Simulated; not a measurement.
Spin polarisation of the 5f7 shell in neutral curium. Start: [Rn] 5f(up 3.5, down 3.5) 6d(up 0.5, down 0.5) 7s2; electrons of 5f are moved from spin down to spin up, other shells keep equal spins. Method: non-relativistic Kohn-Sham, r2SCAN, spin-polarised, spherical densities, point nucleus; meta-GGA in the generalised Kohn-Sham scheme; computed with a radial shooting solver on a logarithmic mesh with Libxc functionals.

moment (Bohr magnetons)	E - E(0) (eV)	e(5f up) (eV)	e(5f down) (eV)	6d down minus up (eV)
0	0.000	-15.020	-15.020	0.000
1	-0.216	-15.439	-14.576	0.120
2	-0.863	-15.836	-14.109	0.241
3	-1.942	-16.208	-13.617	0.363
4	-3.455	-16.557	-13.099	0.487
5	-5.401	-16.883	-12.554	0.614
6	-7.784	-17.184	-11.982	0.744
7	-10.605	-17.461	-11.378	0.878

At moment 7 the spin-polarisation energy is -10.605 eV and the 5f exchange splitting 6.083 eV, that is 0.869 eV per Bohr magneton; E = -I m^2/4 would give I = 0.866 eV.

Run times: 8 timed runs behind this needed 0.24 to 0.26 s of wall time each (median 0.26 s), on one thread (processor not recorded).
